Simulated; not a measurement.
Relaxed structures of C2H6BO (charge +1), singlet (PBE0-D4/def2-TZVP; forces vanish, vibrations not checked; lower isomers may exist, and structures with a doubtful reference or unclear bonds are left out; Å). Computed with an electronic-structure code (basis: def2-TZVPP); correlated methods freeze the cores.

Rank them by CCSD(T) energy, lowest first, and give each one's height above the lowest. Links in brackets join atoms within 1.22 times the sum of their covalent radii (1.1 for two metals). (Judge from chemistry; the value comes from the calculation.)
A.
C₂H₆BO ([CH2][CH][BH][OH2]), total charge +1
```
10
angstrom
C -0.7915 1.5596 -0.6263
C 0.0713 0.7748 0.0437
B -0.1061 -0.7044 -0.0709
O 0.8381 -1.5619 0.6618
H -1.5895 1.1380 -1.2297
H -0.7302 2.6429 -0.5949
H 0.8539 1.2468 0.6346
H -0.8978 -1.3506 -0.6661
H 0.7902 -2.5309 0.6389
H 1.5615 -1.2144 1.2089
```
B.
C₂H₆BO ([OH2][CH]1[BH][CH2]1), total charge +1
```
10
angstrom
C -0.5606 0.7719 -0.6340
C -0.3564 -0.3614 0.2939
B -0.1624 1.0505 0.8181
O 0.7360 -1.4259 0.0944
H -1.4123 0.8322 -1.3001
H 0.3414 1.2436 -1.0619
H 0.3063 1.8263 1.5691
H -1.2429 -0.9286 0.5516
H 0.9260 -1.6419 -0.8348
H 1.5513 -1.2731 0.5989
```
C.
C₂H₆BO ([BH2][CH][CH][OH2]), total charge +1
```
10
angstrom
C -0.0941 -0.6254 0.0304
C 0.1379 0.6620 0.0989
B -0.8485 1.5767 -0.7068
O 0.7250 -1.5784 0.8132
H -1.6985 1.0479 -1.3504
H -0.7282 2.7555 -0.6556
H 0.9584 1.0634 0.6905
H -0.8608 -1.1875 -0.4847
H 0.9294 -2.4226 0.3694
H 1.5178 -1.1850 1.2230
```

The calculation gives: A (0.00 kcal/mol), C (52.00 kcal/mol), B (61.87 kcal/mol). Heights count from the lowest.

T1 diagnostic: at most 0.012.

For scale, one of the runs: CCSD(T)/def2-TZVPP, 208 basis functions, launched by `dft run in.yaml --threads 2 --pin off --events-out ev --progress --plain --max-ram 4352MiB`. Time: 84 s of wall clock on 2 CPU threads of an Arm Neoverse V2; the host was shared. Peak host memory: 3 GiB.
